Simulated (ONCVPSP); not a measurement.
**barium: ONCV pseudisation with PW91, fully relativistic reference atom.**

barium (Ba), optimised norm-conserving Vanderbilt (ONCV), made with ONCVPSP 4.0.1 (PW91, fully relativistic). Core [Kr] 4d10, reference 5s2 5p6 6s2. Waves: 5s+6s: rc 2.80 bohr, ncon 4, nbas 8, qcut 4 1/bohr, 2 projectors; 5p: rc 2.65 bohr, ncon 4, nbas 7, qcut 6.1 1/bohr, 2 projectors, debl 0.4 Ha; d scattering state at 0.03 Ha: rc 2.50 bohr, ncon 4, nbas 8, qcut 3.8 1/bohr, 2 projectors, debl 3.6 Ha. Local part: polynomial inside 2.35 bohr (lpopt 5, dvloc0 4 Ha). Core correction: Teter function fitted to the true core (icmod 2), fcfact 0.7.

Open shells are filled in proportion to 2j + 1.

In the p channel the program set the typed energies aside and used -0.666, 0.250 Ha (j = l + 1/2; the other j can differ). In the d channel the program set the typed energies aside and used 0.050, 3.650 Ha (j = l + 1/2; the other j can differ).

All-electron outer shells of the reference configuration (PW91, scalar-relativistic, ld1.x):

```
shell  level (eV)  outermost node (bohr)  outermost maximum (bohr)
   5s      -33.73                   0.80                      1.47
   5p      -18.77                   0.86                      1.67
   6s       -3.26                   1.97                      4.16
```

**Question.** Does the generator finish with these settings?

**Answer.** Yes, a potential is produced and its reference levels are reproduced.

**Question.** Estimate the cutoffs (Ha) at which the residual kinetic energy of the hardest occupied pseudo-wave falls to 1 and 0.1 mHa per electron.

**Answer.** 9.2 Ha and 12 Ha.

**Question.** What does a ghost test show?

**Answer.** No bound ghost flagged; no localised positive-energy state flagged.

**Question.** Which valence shell sets the plane-wave cutoff?

**Answer.** 5p: 9 Ha for 1 mHa per electron, against 5 Ha for 5s.

**Question.** Tests: 5s2 5p6 6s1; 5s2 5p6 6s0; 5s2 5p6 6s1.5; 5s2 5p6 5d0.5 6s1.5. Which has the largest error in its energy relative to the reference configuration, and how large is it?

**Answer.** 5s2 5p6 6s0, with -3.5 meV (all-electron minus pseudo) on +15.41 eV.

Timing: the ONCVPSP run behind this needed 9.4 s on one thread (processor not recorded).
